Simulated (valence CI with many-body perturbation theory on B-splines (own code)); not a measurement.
# Cf83+: E2, M1 decay

Level of theory: relativistic CI+MBPT: five valence electrons over a frozen Dirac-Fock core [Ne], radial functions for each j: 11 s, 11 p, 10 d, 8 f, 5 g, 2 h, with the one-electron correlation potential Σ1 (screened to all orders), the two-electron term Σ2, the three-electron term Σ3, Breit, model QED; selected single and double excitations, second order for the rest, scaled by the run's own slope (own B-spline code, finite nucleus).

No measured spectrum was set against this ion. As an estimate, large intervals hold to a few tenths of a per cent, small ones and those within an open d or f shell to about a per cent. Among the levels kept, up to 3400 cm⁻¹ of a level comes from second order outside the variational space, and about a tenth of that is noise between levels of different J, which matters for small intervals.

Lines 1 to 45 of 45 in falling wavelength, among levels below 293.74 Ry, chosen from the decays that carry over 1 % of a level's rate. Wavelengths and rates use the calculated energies. Electric multipoles are in the length gauge, E1 and E2 with the static RPA response of the core. S is in atomic units (e²a₀⁴ for E2 and M2, e²a₀⁶ for E3), for M1 in squared Bohr magnetons. Weak lines are less certain than strong ones. Lines between different terms over intervals too small for the method are left out, as are lines whose strength nearly cancels.

Levels are named by their leading jj configuration (3d3/2^4 stands for four electrons in 3d with j = 3/2), which in mixed levels can hold well under half, so a name can repeat and another be missing. Letters in brackets count levels of one name in rising energy.

```csv
λ vac (nm),Upper,Lower,Type,A (s⁻¹),S (a.u.)
4.165,(3s^2 3p1/2 3p3/2 3d5/2) J=9/2,(3s^2 3p1/2 3p3/2 3d3/2) J=7/2,M1,1.49e+08,3.98e+00
0.8946,(3s^2 3p3/2^2 3d5/2) J=7/2,(3s^2 3p1/2 3p3/2 3d5/2) J=7/2 [b],M1,2.22e+09,4.72e-01
0.8935,(3s^2 3p3/2^2 3d5/2) J=9/2,(3s^2 3p1/2 3p3/2 3d5/2) J=7/2 [b],M1,7.03e+09,1.86e+00
0.8923,(3s^2 3p1/2 3p3/2 3d5/2) J=7/2 [a],(3s^2 3p1/2^2 3d5/2) J=5/2,M1,1.44e+10,3.04e+00
0.8815,(3s^2 3p1/2 3p3/2 3d5/2) J=9/2,(3s^2 3p1/2^2 3d5/2) J=5/2,E2,9.91e+08,4.71e-04
0.8798,(3s^2 3p1/2 3p3/2 3d3/2) J=5/2 [a],(3s^2 3p1/2^2 3d3/2) J=3/2,M1,8.08e+09,1.22e+00
0.8798,(3s^2 3p1/2 3p3/2 3d3/2) J=5/2 [a],(3s^2 3p1/2^2 3d3/2) J=3/2,E2,4.91e+08,1.39e-04
0.8770,(3s^2 3p3/2^2 3d5/2) J=7/2,(3s^2 3p1/2 3p3/2 3d5/2) J=5/2 [a],M1,1.20e+10,2.40e+00
0.8766,(3s^2 3p1/2 3p3/2 3d5/2) J=5/2 [a],(3s^2 3p1/2^2 3d5/2) J=5/2,M1,9.38e+09,1.41e+00
0.8760,(3s^2 3p1/2 3p3/2^2) J=3/2,(3s^2 3p1/2^2 3p3/2) J=3/2,M1,2.47e+10,2.46e+00
0.8760,(3s^2 3p1/2 3p3/2^2) J=3/2,(3s^2 3p1/2^2 3p3/2) J=3/2,E2,5.39e+08,9.92e-05
0.8754,(3s^2 3p1/2 3p3/2 3d3/2) J=1/2 [a],(3s^2 3p1/2^2 3d3/2) J=3/2,M1,1.41e+10,7.03e-01
0.8743,(3s^2 3p3/2^2 3d5/2) J=5/2 [a],(3s^2 3p1/2 3p3/2 3d5/2) J=3/2 [b],M1,8.88e+09,1.32e+00
0.8736,(3s^2 3p3/2^3) J=3/2,(3s^2 3p1/2 3p3/2^2) J=1/2,M1,6.16e+09,6.09e-01
0.8721,(3s^2 3p3/2^2 3d5/2) J=7/2,(3s^2 3p1/2 3p3/2 3d5/2) J=9/2,M1,2.89e+09,5.69e-01
0.8721,(3s^2 3p3/2^2 3d5/2) J=7/2,(3s^2 3p1/2 3p3/2 3d5/2) J=9/2,E2,9.03e+08,3.25e-04
0.8711,(3s^2 3p3/2^2 3d5/2) J=9/2,(3s^2 3p1/2 3p3/2 3d5/2) J=9/2,M1,1.02e+10,2.50e+00
0.8711,(3s^2 3p3/2^2 3d5/2) J=9/2,(3s^2 3p1/2 3p3/2 3d5/2) J=9/2,E2,1.01e+09,4.53e-04
0.8697,(3s^2 3p1/2 3p3/2 3d3/2) J=7/2,(3s^2 3p1/2^2 3d3/2) J=3/2,E2,1.14e+09,4.04e-04
0.8667,(3s^2 3p1/2 3p3/2^2) J=5/2,(3s^2 3p1/2^2 3p3/2) J=3/2,M1,4.13e+09,5.98e-01
0.8667,(3s^2 3p1/2 3p3/2^2) J=5/2,(3s^2 3p1/2^2 3p3/2) J=3/2,E2,1.93e+09,5.06e-04
0.8631,(3s^2 3p3/2^2 3d5/2) J=1/2,(3s^2 3p1/2 3p3/2 3d5/2) J=3/2 [a],M1,2.25e+10,1.07e+00
0.8618,(3s^2 3p3/2^2 3d5/2) J=7/2,(3s^2 3p1/2 3p3/2 3d5/2) J=7/2 [a],M1,7.90e+09,1.50e+00
0.8608,(3s^2 3p3/2^2 3d5/2) J=9/2,(3s^2 3p1/2 3p3/2 3d5/2) J=7/2 [a],M1,7.87e+09,1.86e+00
0.8608,(3s^2 3p3/2^2 3d5/2) J=9/2,(3s^2 3p1/2 3p3/2 3d5/2) J=7/2 [a],E2,8.46e+08,3.57e-04
0.8598,(3s^2 3p3/2^3) J=3/2,(3s^2 3p1/2 3p3/2^2) J=5/2,M1,6.44e+09,6.07e-01
0.8598,(3s^2 3p3/2^3) J=3/2,(3s^2 3p1/2 3p3/2^2) J=5/2,E2,3.03e+09,5.08e-04
0.8531,(3s^2 3p1/2 3p3/2^2) J=1/2,(3s^2 3p1/2^2 3p3/2) J=3/2,M1,1.30e+10,5.96e-01
0.8531,(3s^2 3p1/2 3p3/2^2) J=1/2,(3s^2 3p1/2^2 3p3/2) J=3/2,E2,1.48e+09,1.19e-04
0.8508,(3s^2 3p3/2^3) J=3/2,(3s^2 3p1/2 3p3/2^2) J=3/2,M1,2.59e+10,2.36e+00
0.8499,(3s^2 3p3/2^2 3d5/2) J=5/2 [a],(3s^2 3p1/2 3p3/2 3d5/2) J=5/2 [a],M1,1.70e+09,2.32e-01
0.8471,(3s^2 3p3/2^2 3d5/2) J=5/2 [a],(3s^2 3p1/2 3p3/2 3d5/2) J=3/2 [a],M1,2.14e+09,2.89e-01
0.8453,(3s^2 3p3/2^2 3d5/2) J=5/2 [a],(3s^2 3p1/2 3p3/2 3d5/2) J=9/2,E2,1.42e+09,3.28e-04
0.8356,(3s^2 3p3/2^2 3d5/2) J=5/2 [a],(3s^2 3p1/2 3p3/2 3d5/2) J=7/2 [a],M1,1.36e+10,1.76e+00
0.6129,(3s 3p1/2^2 3p3/2 3d3/2) J=5/2 [a],(3s^2 3p1/2^2 3p3/2) J=3/2,E2,2.75e+09,1.27e-04
0.6096,(3s 3p1/2^2 3d3/2^2) J=3/2,(3s^2 3p1/2^2 3d3/2) J=3/2,E2,2.41e+09,7.25e-05
0.6080,(3s 3p1/2^2 3p3/2 3d3/2) J=7/2,(3s^2 3p1/2^2 3p3/2) J=3/2,E2,4.48e+09,2.66e-04
0.6051,(3s 3p1/2^2 3d3/2^2) J=5/2,(3s^2 3p1/2^2 3d3/2) J=3/2,E2,9.33e+09,4.05e-04
0.5959,(3s 3p1/2^2 3d3/2^2) J=1/2,(3s^2 3p1/2^2 3d3/2) J=3/2,E2,6.98e+09,9.37e-05
0.5222,(3s 3p1/2^2 3d3/2 3d5/2) J=5/2 [b],(3s^2 3p1/2^2 3d3/2) J=3/2,E2,1.48e+10,3.08e-04
0.5218,(3s 3p1/2^2 3d5/2^2) J=7/2,(3s^2 3p1/2^2 3d5/2) J=5/2,E2,3.12e+10,8.63e-04
0.5204,(3s 3p1/2^2 3d3/2 3d5/2) J=7/2 [b],(3s^2 3p1/2^2 3d3/2) J=3/2,E2,1.78e+10,4.84e-04
0.5195,(3s 3p1/2^2 3d3/2 3d5/2) J=3/2 [b],(3s^2 3p1/2^2 3d3/2) J=3/2,E2,1.80e+10,2.43e-04
0.5185,(3s 3p1/2^2 3p3/2 3d5/2) J=1/2,(3s^2 3p1/2^2 3p3/2) J=3/2,E2,1.78e+10,1.19e-04
0.5177,(3s 3p1/2^2 3d3/2 3d5/2) J=1/2,(3s^2 3p1/2^2 3d3/2) J=3/2,E2,2.05e+10,1.36e-04
```

Cost: the run behind this took 2.7 min of wall time on one thread of Arm Neoverse V1. The host was shared, so the time is rough.
